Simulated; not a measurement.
Consider the ligand exchange at the Si–Cl bond: `CO[Si](C)(O)Cl` + H–F → `CO[Si](C)(O)F` + HCl.

Calculated with an electronic-structure code (gas phase, PBE0-D4/def2-TZVP geometries, no zero-point term in ΔE). CCSD(T)/CBS adds triple-zeta CCSD(T) − MP2 to the extrapolated MP2 energy (def2 sets, frozen cores). This one scheme is used for every species. Functionals use def2-TZVPP. B3LYP here is the variant with VWN-RPA as its local correlation; programs differ in this. Each species was taken in one conformer, which may not be the lowest.

| level | ΔE (kJ/mol) |
| --- | --- |
| B3LYP-D4 | -49.1 |
| ωB97X-V | -48.9 |
| ωB97M-V | -47.9 |
| B2PLYP | -53.3 |
| PBE0 | -44.6 |
| MP2/def2-TZVPP | -42.7 |
| SCS-MP2/def2-TZVPP | -49.6 |
| CCSD/def2-TZVPP | -53.6 |

Question: What does CCSD(T)/CBS give? (Best estimate.)

Answer: the program gave: -45.5 kJ/mol. The listed levels differ from it by -3.6, -3.4, -2.4, -7.8, 0.9, 2.8, -4.1, -8.1 kJ/mol.

Largest T1 diagnostic among the species: 0.011.

The D4 term adds +8.1 kJ/mol with B3LYP and +4.4 kJ/mol with PBE0; it sums over pairs of atoms, weighted by their polarisabilities, and B3LYP, whose exchange is more repulsive, gets the larger term. In def2-TZVPP, CCSD(T) changes the Hartree–Fock value by +14.3 kJ/mol (the triples alone add +3.3 kJ/mol) and MP2 changes it by +21.9 kJ/mol.

CCSD(T)/CBS has its own doubt, a few kJ/mol and more with outer-core shells, so smaller differences from it don't rank the levels.

Wall-clock times of runs on species here (2 to 13 atoms): B97M-V/def2-TZVPP single point (2 runs), 0.45 to 0.7 s each on 2 threads; PBE0-D4/def2-TZVP relaxation (4 runs), 0.65 to 44 s each on 2 threads, plus one NVIDIA H100 GPU for 2 of the runs. The processor was AMD EPYC 7R13 (where recorded). Some hosts and some GPUs were shared, so the times are rough. The program was a development build.
